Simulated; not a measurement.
C₅H₄Cl₄Ti⁻, that is Ti(C5H4Cl)Cl3 with one electron more. Total charge -1; doublet. Geometry r2SCAN-D4/def2-SVP, that of the neutral singlet; atoms count from 1.

```tsv
atom	x (Å)	y (Å)	z (Å)
Ti1	-0.781	0.637	0.732
C2	0.996	-0.910	0.398
Cl3	1.726	-1.656	1.758
C4	1.395	0.328	-0.175
C5	0.499	0.602	-1.237
C6	-0.441	-0.463	-1.317
C7	-0.136	-1.405	-0.304
H8	2.211	0.955	0.178
H9	0.496	1.502	-1.853
H10	-1.286	-0.518	-2.005
H11	-0.681	-2.316	-0.064
Cl12	-1.990	-0.676	2.036
Cl13	-2.265	1.925	-0.282
Cl14	0.256	1.995	2.134
```

(1) Estimate the Mulliken populations from the PBE0/def2-TZVP orbitals of the program.

(2) Where does the spin sit?

(3) And the Mayer bond orders between heavy atoms (over 0.3)?

Answers

(1) 
```json
{"atom": "Ti1", "charge (e)": "0.72", "spin (α − β)": "0.96", "d electrons": "2.61"}
{"atom": "C2", "charge (e)": "0.20", "spin (α − β)": "-0.02", "d electrons": "–"}
{"atom": "Cl3", "charge (e)": "-0.14", "spin (α − β)": "0.00", "d electrons": "–"}
{"atom": "C4", "charge (e)": "-0.24", "spin (α − β)": "-0.02", "d electrons": "–"}
{"atom": "C5", "charge (e)": "-0.15", "spin (α − β)": "0.03", "d electrons": "–"}
{"atom": "C6", "charge (e)": "-0.16", "spin (α − β)": "0.02", "d electrons": "–"}
{"atom": "C7", "charge (e)": "-0.24", "spin (α − β)": "-0.02", "d electrons": "–"}
{"atom": "H8", "charge (e)": "0.12", "spin (α − β)": "0.00", "d electrons": "–"}
{"atom": "H9", "charge (e)": "0.11", "spin (α − β)": "0.00", "d electrons": "–"}
{"atom": "H10", "charge (e)": "0.11", "spin (α − β)": "0.00", "d electrons": "–"}
{"atom": "H11", "charge (e)": "0.12", "spin (α − β)": "0.00", "d electrons": "–"}
{"atom": "Cl12", "charge (e)": "-0.49", "spin (α − β)": "0.01", "d electrons": "–"}
{"atom": "Cl13", "charge (e)": "-0.49", "spin (α − β)": "0.02", "d electrons": "–"}
{"atom": "Cl14", "charge (e)": "-0.49", "spin (α − β)": "0.01", "d electrons": "–"}
```
Mulliken values depend strongly on the basis.

(2) Summed by element: Ti 0.96, C -0.01, Cl 0.04, H 0.00, of 1 unpaired in all. Largest on single atoms: Ti1 0.96, C5 0.03, Cl13 0.02.

(3) Ti1–Cl12 0.92 (2.21 Å); Ti1–Cl13 0.91 (2.21 Å); Ti1–Cl14 0.92 (2.21 Å); C2–Cl3 0.99 (1.71 Å); C2–C4 1.28 (1.42 Å); C2–C7 1.28 (1.42 Å); C4–C5 1.33 (1.42 Å); C5–C6 1.27 (1.42 Å); C6–C7 1.34 (1.42 Å).
